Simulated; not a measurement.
Mean bond length (Å) of eight compounds of closed-shell metals: PBE-D3(BJ) beside B3LYP-D3(BJ), computed with an electronic-structure code for isolated molecules in the bases named; differences from unrounded values. The eight are the first of their class met in an unordered collection, after screening for sound electronic states; none was chosen by its value. Each level has its own optimised geometry.

| molecule | basis | B3LYP-D3(BJ) | PBE-D3(BJ) | difference |
|---|---|---|---|---|
| Al₂H₄O₄, SMILES [OH][Al]([Al]([OH])[OH])[OH] | def2-SVP | 1.467 | 1.478 | 0.011 |
| BeH₆O₂Si₂, SMILES [SiH3][O][Be][O][SiH3] | def2-SVP | 1.507 | ___ | ___ |
| Al(Me)2(vinyl) (C₄H₉Al), SMILES C=[CH][Al]([CH3])[CH3] | def2-SVP | 1.319 | ___ | ___ |
| CH6AlClOSi, SMILES [SiH3][O][Al]([Cl])[CH3] | def2-SVP | 1.518 | 1.528 | 0.010 |
| AlClFH3OSi, SMILES [F][Al]([Cl])[O][SiH3] | def2-SVP | 1.648 | 1.660 | 0.012 |
| Al(H)2(OH)(HOMe) (CH7AlO2), SMILES CO.[OH][AlH2] (of its parts, which are bonded in the computed structure), neutral, multiplicity 1 | def2-SVP | 1.360 | ___ | ___ |
| C₂H₈GaP, SMILES [CH3][Ga]([CH3])[PH2] | def2-SVP | 1.435 | 1.441 | 0.006 |
| Ga(OH)2(SMe) (CH₅GaO₂S), SMILES C[S][Ga]([OH])[OH] | def2-SVP | 1.428 | 1.436 | 0.008 |

**Question.** What belongs in the gaps? (The exact figures need the calculation; the answer reports its results.)

**Answer.** 
- Al(H)2(OH)(HOMe) (CH7AlO2), SMILES CO.[OH][AlH2] (of its parts, which are bonded in the computed structure), neutral, multiplicity 1, PBE-D3(BJ): 1.371
- Al(H)2(OH)(HOMe) (CH7AlO2), SMILES CO.[OH][AlH2] (of its parts, which are bonded in the computed structure), neutral, multiplicity 1, difference: 0.011
- BeH₆O₂Si₂, SMILES [SiH3][O][Be][O][SiH3], PBE-D3(BJ): 1.519
- BeH₆O₂Si₂, SMILES [SiH3][O][Be][O][SiH3], difference: 0.012
- Al(Me)2(vinyl) (C₄H₉Al), SMILES C=[CH][Al]([CH3])[CH3], PBE-D3(BJ): 1.327
- Al(Me)2(vinyl) (C₄H₉Al), SMILES C=[CH][Al]([CH3])[CH3], difference: 0.007

PBE-D3(BJ) lies below B3LYP-D3(BJ) in 0 and above it in 8 of the eight; the mean signed difference is 0.010 and the largest 0.012 Å.
